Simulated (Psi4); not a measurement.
Approach curve of the dimer C2H4 ··· CHF3 (SMILES C=C and FC(F)F). Monomers: optimised at B3LYP-D3(BJ) (def2-TZVP), held rigid. Orientation: lowest of the rigid-body minima from ten starts at GFN2-xTB. The monomers approach along the line of their centres of mass (distance R); nothing else relaxes.

Computed with: PBE/def2-TZVP, counterpoise-corrected (Psi4); PBE-D3(BJ)/def2-TZVP, counterpoise-corrected (Psi4); SAPT0/jun-cc-pVDZ, frozen core (Psi4).

Interaction energies in kJ/mol; the last columns give the difference from SAPT0:

```json
[
 {"R / Å": "3.34", "PBE/def2-TZVP": "31.88", "PBE-D3(BJ)/def2-TZVP": "25.69", "SAPT0/jun-cc-pVDZ": "28.84", "PBE/def2-TZVP − SAPT0/jun-cc-pVDZ": "3.05", "PBE-D3(BJ)/def2-TZVP − SAPT0/jun-cc-pVDZ": "-3.15"},
 {"R / Å": "3.51", "PBE/def2-TZVP": "13.69", "PBE-D3(BJ)/def2-TZVP": "8.19", "SAPT0/jun-cc-pVDZ": "11.59", "PBE/def2-TZVP − SAPT0/jun-cc-pVDZ": "2.10", "PBE-D3(BJ)/def2-TZVP − SAPT0/jun-cc-pVDZ": "-3.40"},
 {"R / Å": "3.70", "PBE/def2-TZVP": "2.70", "PBE-D3(BJ)/def2-TZVP": "-2.06", "SAPT0/jun-cc-pVDZ": "0.92", "PBE/def2-TZVP − SAPT0/jun-cc-pVDZ": "1.79", "PBE-D3(BJ)/def2-TZVP − SAPT0/jun-cc-pVDZ": "-2.97"},
 {"R / Å": "3.91", "PBE/def2-TZVP": "-2.94", "PBE-D3(BJ)/def2-TZVP": "-6.95", "SAPT0/jun-cc-pVDZ": "-4.78", "PBE/def2-TZVP − SAPT0/jun-cc-pVDZ": "1.84", "PBE-D3(BJ)/def2-TZVP − SAPT0/jun-cc-pVDZ": "-2.16"},
 {"R / Å": "4.14", "PBE/def2-TZVP": "-5.12", "PBE-D3(BJ)/def2-TZVP": "-8.38", "SAPT0/jun-cc-pVDZ": "-7.03", "PBE/def2-TZVP − SAPT0/jun-cc-pVDZ": "1.91", "PBE-D3(BJ)/def2-TZVP − SAPT0/jun-cc-pVDZ": "-1.34"},
 {"R / Å": "4.30", "PBE/def2-TZVP": "-5.42", "PBE-D3(BJ)/def2-TZVP": "-8.21", "SAPT0/jun-cc-pVDZ": "-7.30", "PBE/def2-TZVP − SAPT0/jun-cc-pVDZ": "1.88", "PBE-D3(BJ)/def2-TZVP − SAPT0/jun-cc-pVDZ": "-0.92"},
 {"R / Å": "4.62", "PBE/def2-TZVP": "-4.84", "PBE-D3(BJ)/def2-TZVP": "-6.85", "SAPT0/jun-cc-pVDZ": "-6.48", "PBE/def2-TZVP − SAPT0/jun-cc-pVDZ": "1.64", "PBE-D3(BJ)/def2-TZVP − SAPT0/jun-cc-pVDZ": "-0.37"},
 {"R / Å": "4.94", "PBE/def2-TZVP": "-3.83", "PBE-D3(BJ)/def2-TZVP": "-5.25", "SAPT0/jun-cc-pVDZ": "-5.18", "PBE/def2-TZVP − SAPT0/jun-cc-pVDZ": "1.35", "PBE-D3(BJ)/def2-TZVP − SAPT0/jun-cc-pVDZ": "-0.07"},
 {"R / Å": "5.45", "PBE/def2-TZVP": "-2.44", "PBE-D3(BJ)/def2-TZVP": "-3.24", "SAPT0/jun-cc-pVDZ": "-3.40", "PBE/def2-TZVP − SAPT0/jun-cc-pVDZ": "0.96", "PBE-D3(BJ)/def2-TZVP − SAPT0/jun-cc-pVDZ": "0.16"},
 {"R / Å": "6.10", "PBE/def2-TZVP": "-1.35", "PBE-D3(BJ)/def2-TZVP": "-1.74", "SAPT0/jun-cc-pVDZ": "-1.99", "PBE/def2-TZVP − SAPT0/jun-cc-pVDZ": "0.64", "PBE-D3(BJ)/def2-TZVP − SAPT0/jun-cc-pVDZ": "0.25"},
 {"R / Å": "7.09", "PBE/def2-TZVP": "-0.61", "PBE-D3(BJ)/def2-TZVP": "-0.75", "SAPT0/jun-cc-pVDZ": "-0.98", "PBE/def2-TZVP − SAPT0/jun-cc-pVDZ": "0.38", "PBE-D3(BJ)/def2-TZVP − SAPT0/jun-cc-pVDZ": "0.23"},
 {"R / Å": "8.42", "PBE/def2-TZVP": "-0.27", "PBE-D3(BJ)/def2-TZVP": "-0.32", "SAPT0/jun-cc-pVDZ": "-0.45", "PBE/def2-TZVP − SAPT0/jun-cc-pVDZ": "0.18", "PBE-D3(BJ)/def2-TZVP − SAPT0/jun-cc-pVDZ": "0.13"}
]
```

PBE/def2-TZVP is furthest from SAPT0/jun-cc-pVDZ at 3.34 (3.05 kJ/mol, above); its mean absolute difference over the points is 1.48 kJ/mol.

PBE-D3(BJ)/def2-TZVP is furthest from SAPT0/jun-cc-pVDZ at 3.51 (-3.40 kJ/mol, below); its mean absolute difference over the points is 1.26 kJ/mol.
